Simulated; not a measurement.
V7+, configuration [Ne] 3s2 3p4.

Calculated with a radial shooting solver on a logarithmic mesh with Libxc functionals: Dirac Kohn-Sham, PBE, spin-unpolarised, spherical densities, finite nucleus; open shells fill j = l - 1/2 first; Fermi nuclear charge, rms radius 3.6002 fm.

Energy parts (eV):
| part | energy |
|---|---|
| total | -25381.627 |
| kinetic | 25666.528 |
| electron-nucleus | -58232.274 |
| Hartree | 8300.887 |
| exchange-correlation | -1116.767 |

Orbitals (lengths in bohr, moments of r in powers of bohr):
orbital,occ.,eigenvalue (eV),<r^2>,small-component weight
1s1/2,2,-5506.721,0.005936,6.80e-03
2s1/2,2,-743.5140,0.1115,1.21e-03
2p1/2,2,-649.2461,0.09060,1.19e-03
2p3/2,4,-642.1074,0.09229,1.17e-03
3s1/2,2,-192.1093,0.8655,3.05e-04
3p1/2,2,-164.9812,0.9134,2.81e-04
3p3/2,2,-163.8848,0.9243,2.79e-04

The highest occupied level is 3p3/2 at -163.88 eV. The density falls to 0.001 e/bohr^3 at r = 2.15 bohr. The electron density at the nucleus is 9910 e/bohr^3. Summed over all electrons, <r^2> = 6.192 bohr^2, which gives a Langevin (diamagnetic) susceptibility term of -4.9 x 10^-6 cm^3/mol. For comparison, the ionisation energy in NIST's Atomic Spectra Database is 173.6 eV (semi-empirical). In exact Kohn-Sham theory the highest level is minus the ionisation energy, but local and semilocal functionals leave it too shallow, through self-interaction and a potential that decays too fast; potentials with the right tail come closer.

Beside tabulated values, note that spin-unpolarised runs miss the spin-polarisation part of the exchange energy of open shells.

Time and hardware: the run behind this took 0.08 s of wall time on one thread (processor not recorded).
